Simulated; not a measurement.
Consider the formal exchange of groups at a Te–C bond: `CC([SeH])[TeH]` + `[CH3][AlH][CH3]` → `[CH3][AlH][CH2][TeH]` + `CC[SeH]`.

Isolated molecules relaxed with PBE0-D4/def2-TZVP; ΔE leaves out vibrations. CCSD(T)/CBS adds triple-zeta CCSD(T) − MP2 to the extrapolated MP2 energy (def2 sets, frozen cores). Functionals use def2-TZVPP. Elements past krypton have def2 core potentials. For Se, Te outer-core shells are correlated without core-valence functions, which leaves a few kJ/mol of doubt a bond. Scalar relativity is left out up to krypton. Each species was taken in one conformer, which may not be the lowest. Close contacts that the SMILES don't draw, and that count in the energies: Te···Al 2.86 Å in `[CH3][AlH][CH2][TeH]`.

`CC([SeH])[TeH]`:

Cartesian coordinates in Å:
```
C 0.283 -0.275 -0.973
C 0.347 0.004 0.510
Se -1.166 -0.732 1.508
Te 0.451 2.107 0.974
H -0.628 0.136 -1.412
H 1.143 0.164 -1.485
H 0.286 -1.354 -1.157
H 1.263 -0.390 0.952
H -1.046 -2.098 0.958
H -0.934 2.437 0.125
```

`[CH3][AlH][CH3]`:

Cartesian coordinates in Å:
```
C -1.204 1.205 -0.286
Al 0.579 0.422 -0.120
C 0.819 -1.460 0.346
H -1.821 0.635 -0.989
H -1.191 2.246 -0.616
H -1.728 1.169 0.676
H 1.876 1.321 -0.351
H -0.121 -2.010 0.434
H 1.442 -1.973 -0.395
H 1.349 -1.554 1.301
```

`[CH3][AlH][CH2][TeH]`:

Cartesian coordinates in Å:
```
C -0.885 -1.291 -0.883
Al 0.721 -0.572 -0.032
C 0.967 1.362 0.133
Te 0.021 1.200 2.106
H -1.290 -2.143 -0.329
H -1.677 -0.544 -0.976
H -0.654 -1.649 -1.892
H 1.943 -1.465 0.452
H 0.406 2.111 -0.422
H 1.965 1.742 0.355
H -1.517 1.249 1.489
```

`CC[SeH]`:

Cartesian coordinates in Å:
```
C -0.547 -0.757 0.304
C 0.285 0.097 -0.626
Se 0.343 1.989 -0.128
H -0.573 -1.793 -0.051
H -1.573 -0.389 0.365
H -0.134 -0.761 1.314
H -0.130 0.109 -1.635
H 1.312 -0.259 -0.700
H 1.017 1.765 1.157
```

```
             level  ΔE (eV)
           ωB97M-V    -0.29
     HF/def2-TZVPP    -0.31
SCS-MP2/def2-QZVPP    -0.25
      HF/CBS(def2)    -0.31
```

**Question.** What does CCSD(T)/CBS give? (Estimate.)

**Answer.** Computed: -0.30 eV. The listed levels differ from it by 0.01, -0.01, 0.05, -0.01 eV.

Largest T1 diagnostic among the species: 0.011.

CCSD(T)/CBS has its own doubt, a few kJ/mol and more with outer-core shells, so smaller differences from it don't rank the levels.

Wall-clock times of runs on species here (9 to 11 atoms): PBE0-D4/def2-TZVPP single point (4 runs), 2.5 to 8.5 s each; B97M-V/def2-TZVPP single point (3 runs), 9.5 to 15 s each; wB97M-V/def2-TZVPP single point (4 runs), 11 to 18 s each; PBE0-D4/def2-TZVP relaxation (4 runs), 12 to 64 s each; PBE0-D4/def2-TZVP vibrational analysis (3 runs), 90 s to 4.3 min each; CCSD(T)/def2-TZVPP single point (4 runs), 42 s to 5.9 min each. They ran on 2 to 4 threads of AMD EPYC 7R43 or Arm Neoverse V1 (where recorded). Some hosts were shared with other jobs. The program was a development build.
